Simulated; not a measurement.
Lr15+, configuration [Hg] 5f8 (the NIST ground configuration).

Calculated with a radial shooting solver on a logarithmic mesh with Libxc functionals: Dirac Kohn-Sham, exchange-only PBE, spin-unpolarised, spherical densities, finite nucleus; open shells fill j = l - 1/2 first; Fermi nuclear charge, rms radius 5.95 fm (estimated from 0.836 A^(1/3) + 0.57 fm).

Energy parts (hartree):
part                   energy
total             -37651.3372
kinetic            49579.8566
electron-nucleus  -99485.4630
Hartree            12830.9929
exchange            -576.7236

Orbitals (lengths in bohr, moments of r in powers of bohr; <r^-3> diverges for s and p1/2; r(90%) holds 90 % of the orbital's charge):
| orbital | occ. | eigenvalue (hartree) | <r> | <r^-3> | <r^4> | r(90%) |
|---|---|---|---|---|---|---|
| 1s1/2 | 2 | -5642.807 | 0.01143 | - | 1.047e-07 | 0.0215 |
| 2s1/2 | 2 | -1111.059 | 0.04704 | - | 0.00001331 | 0.0753 |
| 2p1/2 | 2 | -1078.089 | 0.03733 | - | 7.270e-06 | 0.0643 |
| 2p3/2 | 4 | -827.0742 | 0.04918 | 53710 | 0.00001720 | 0.0801 |
| 3s1/2 | 2 | -298.1151 | 0.1234 | - | 0.0004736 | 0.183 |
| 3p1/2 | 2 | -282.5230 | 0.1149 | - | 0.0003908 | 0.175 |
| 3p3/2 | 4 | -223.0013 | 0.1361 | 14020 | 0.0007283 | 0.204 |
| 3d3/2 | 4 | -198.5151 | 0.1165 | 2523 | 0.0004472 | 0.181 |
| 3d5/2 | 6 | -187.3585 | 0.1225 | 1801 | 0.0005290 | 0.189 |
| 4s1/2 | 2 | -88.48129 | 0.2655 | - | 0.009098 | 0.380 |
| 4p1/2 | 2 | -81.11174 | 0.2618 | - | 0.008961 | 0.380 |
| 4p3/2 | 4 | -64.71374 | 0.3015 | 3943 | 0.01546 | 0.435 |
| 4d3/2 | 4 | -53.12468 | 0.2943 | 683.1 | 0.01518 | 0.435 |
| 4d5/2 | 6 | -50.26452 | 0.3055 | 472.2 | 0.01747 | 0.450 |
| 4f5/2 | 6 | -35.00581 | 0.2866 | 124.4 | 0.01554 | 0.439 |
| 4f7/2 | 8 | -34.19569 | 0.2919 | 114.5 | 0.01660 | 0.446 |
| 5s1/2 | 2 | -28.67351 | 0.5328 | - | 0.1398 | 0.750 |
| 5p1/2 | 2 | -25.54175 | 0.5456 | - | 0.1572 | 0.774 |
| 5p3/2 | 4 | -21.08504 | 0.6234 | 1073 | 0.2658 | 0.882 |
| 5d3/2 | 4 | -16.44796 | 0.6664 | 165.8 | 0.3643 | 0.958 |
| 5d5/2 | 6 | -15.76576 | 0.6897 | 113.3 | 0.4165 | 0.990 |
| 5f5/2 | 6 | -10.34820 | 0.8018 | 22.12 | 0.8385 | 1.19 |
| 5f7/2 | 2 | -10.20788 | 0.8141 | 20.25 | 0.8881 | 1.21 |
| 6s1/2 | 2 | -11.83853 | 1.039 | - | 1.930 | 1.44 |
| 6p1/2 | 0 | -10.65687 | 1.093 | - | 2.383 | 1.52 |
| 6p3/2 | 0 | -9.44964 | 1.224 | 298.3 | 3.708 | 1.70 |
| 7s1/2 | 0 | -6.59646 | 1.774 | - | 15.90 | 2.43 |

The highest occupied level is 5f7/2 at -277.77 eV. The configuration is held as typed, so some empty levels lie below it. For comparison, the ionisation energy in NIST's Atomic Spectra Database is 322 eV (theoretical). In exact Kohn-Sham theory the highest level is minus the ionisation energy, but local and semilocal functionals leave it too shallow, through self-interaction and a potential that decays too fast; potentials with the right tail come closer. The electron density at the nucleus is 1.574e+07 e/bohr^3. The density falls to 0.001 e/bohr^3 at r = 2.11 bohr. Summed over all electrons, <r^2> = 20.08 bohr^2, which gives a Langevin (diamagnetic) susceptibility term of -15.9 x 10^-6 cm^3/mol.

Beside tabulated values, note that spin-unpolarised runs miss the spin-polarisation part of the exchange energy of open shells.

Run time: the calculation behind this took 0.17 s of wall time on one thread (processor not recorded).
